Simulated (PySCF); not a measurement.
## Ions at one geometry of [Y(Cp)]2+

PySCF 2.14.0, RKS PBE0, Y def2-SVP with ECP28, C def2-SVP, H def2-SVP; non-relativistic Hamiltonian with scalar-relativistic core potentials where named; density fitting; no spin-orbit coupling; singlets restricted, open shells unrestricted. The geometry is relaxed for charge +2, singlet, vacuum:

```xyz
11

Y     0.0000    0.0000   -0.8834
C     1.2102    0.0000    1.2759
C     0.3740    1.1510    1.2759
C    -0.9791    0.7113    1.2759
C    -0.9791   -0.7113    1.2759
C     0.3740   -1.1510    1.2759
H     2.3052    0.0000    1.3136
H     0.7124    2.1923    1.3136
H    -1.8649    1.3550    1.3136
H    -1.8649   -1.3549    1.3136
H     0.7123   -2.1924    1.3136
```

Energies count from the relaxed state; an electron taken off or put on is at rest in vacuum. Charges and spins are Mulliken's.

| state | energy (eV) | spin squared | charge on Y1 (e) | spin on Y1 (e) | dipole about the centre of mass (D) |
| --- | --- | --- | --- | --- | --- |
| charge +2, singlet, vacuum | 0.00 | 0.00 | 1.49 | 0.00 | 5.46 |
| charge +1, doublet, vacuum | -10.42 | 0.75 | 0.99 | 0.92 | 5.98 |

Task: What does the state charge +3, doublet, vacuum give?

Result: energy (eV) 19.36, spin squared 0.76, charge on Y1 (e) 1.75, spin on Y1 (e) 0.21, dipole about the centre of mass (D) 1.94.

With an electron taken off (doublet) the charges change, summed by element, by Y +0.26 e, C +0.37 e, H +0.37 e. The vertical ionisation energy is 19.36 eV, against −ε(HOMO) = 17.25 eV of the relaxed state. The level lies 2.1 eV too high, as is usual for semilocal functionals and global hybrids, which keep a self-interaction error.

With an electron put on (doublet) the charges change, summed by element, by Y -0.50 e, C -0.17 e, H -0.33 e. The vertical electron affinity is 10.42 eV, against −ε(LUMO) = 12.39 eV of the relaxed state.

Open shells may have lower solutions than those found.

Run times: 4 timed runs behind this (inputs of 11 atoms) took 4.8 to 28 s of wall time each, on 2 threads of Arm Neoverse V1. The hosts were shared, so the times are rough.
